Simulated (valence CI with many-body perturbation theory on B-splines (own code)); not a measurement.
# Mt102+: what each term of the Hamiltonian does

Computed by relativistic CI+MBPT: five valence electrons over a frozen Dirac-Fock core [He], radial functions for each j: 9 s, 9 p, 8 d, 6 f, 3 g, 1 h, with the one-electron correlation potential Σ1, the two-electron term Σ2, the three-electron term Σ3, Breit, model QED; selected CI, second order for the rest (own B-spline code, finite nucleus).

No measured spectrum was set against this ion. As an estimate, large intervals hold to a few tenths of a per cent, small ones and those within an open d or f shell to about a per cent. Among the levels kept, up to 1600 cm⁻¹ of a level comes from second order outside the variational space, and about a tenth of that is noise between levels of different J, which matters for small intervals.

Each rung adds one term. CI alone is the Dirac-Coulomb CI over the frozen core; QED comes last and gives the full result, which names the levels. Energies are above (2s^2 2p1/2^2 2p3/2) J=3/2 on the same rung, in × 10³ cm⁻¹.

Levels are named by their leading jj configuration (3d3/2^4 stands for four electrons in 3d with j = 3/2), which in mixed levels can hold well under half, so a name can repeat and another be missing. Letters in brackets count levels of one name in rising energy.

```
                       Level  CI alone
  (2s^2 2p1/2 2p3/2^2) J=3/2     78047
  (2s^2 2p1/2 2p3/2^2) J=5/2     78426
  (2s^2 2p1/2 2p3/2^2) J=1/2     78949
  (2s 2p1/2^2 2p3/2^2) J=5/2     83204
  (2s 2p1/2^2 2p3/2^2) J=1/2     84456
  (2s 2p1/2^2 2p3/2^2) J=3/2     84637
     (2s^2 2p1/2^2 3s) J=1/2    146891
  (2s^2 2p1/2^2 3p1/2) J=1/2    148409
        (2s^2 2p3/2^3) J=3/2    157472
(2s 2p1/2 2p3/2^3) J=3/2 [a]    161663
    (2s 2p1/2 2p3/2^3) J=5/2    162303
(2s 2p1/2 2p3/2^3) J=3/2 [b]    163257
    (2s 2p1/2 2p3/2^3) J=1/2    163143
     (2p1/2^2 2p3/2^3) J=3/2    168690
  (2s^2 2p1/2^2 3p3/2) J=3/2    171509
  (2s^2 2p1/2^2 3d3/2) J=3/2    172662
```

Task: What do these energies become with core correlation, Breit and QED?

Result: (2s^2 2p1/2 2p3/2^2) J=3/2 77058 (-989.57); (2s^2 2p1/2 2p3/2^2) J=5/2 77163 (-1262.3); (2s^2 2p1/2 2p3/2^2) J=1/2 78043 (-905.98); (2s 2p1/2^2 2p3/2^2) J=5/2 82091 (-1112.6); (2s 2p1/2^2 2p3/2^2) J=1/2 83652 (-803.65); (2s 2p1/2^2 2p3/2^2) J=3/2 83678 (-959.27); (2s^2 2p1/2^2 3s) J=1/2 146836 (-54.30); (2s^2 2p1/2^2 3p1/2) J=1/2 148369 (-39.36); (2s^2 2p3/2^3) J=3/2 155599 (-1872.9); (2s 2p1/2 2p3/2^3) J=3/2 [a] 159775 (-1888.0); (2s 2p1/2 2p3/2^3) J=5/2 160074 (-2229.6); (2s 2p1/2 2p3/2^3) J=3/2 [b] 161231 (-2025.8); (2s 2p1/2 2p3/2^3) J=1/2 161253 (-1889.9); (2p1/2^2 2p3/2^3) J=3/2 166826 (-1864.3); (2s^2 2p1/2^2 3p3/2) J=3/2 171195 (-313.75); (2s^2 2p1/2^2 3d3/2) J=3/2 172324 (-337.84).

Task: How does the ionisation energy move along the ladder, and which term matters most?

Result: CI alone 38354, + Σ1 38354, + Σ2 38355, + Σ3 38355, + Breit 38315, + QED 38299 eV. The largest step is Breit, -40 eV. NIST lists 38300 ± 500 eV (theoretical).

Timing: the run behind this took 2.8 min on one thread of Arm Neoverse V1. The host was shared, so the time is rough.
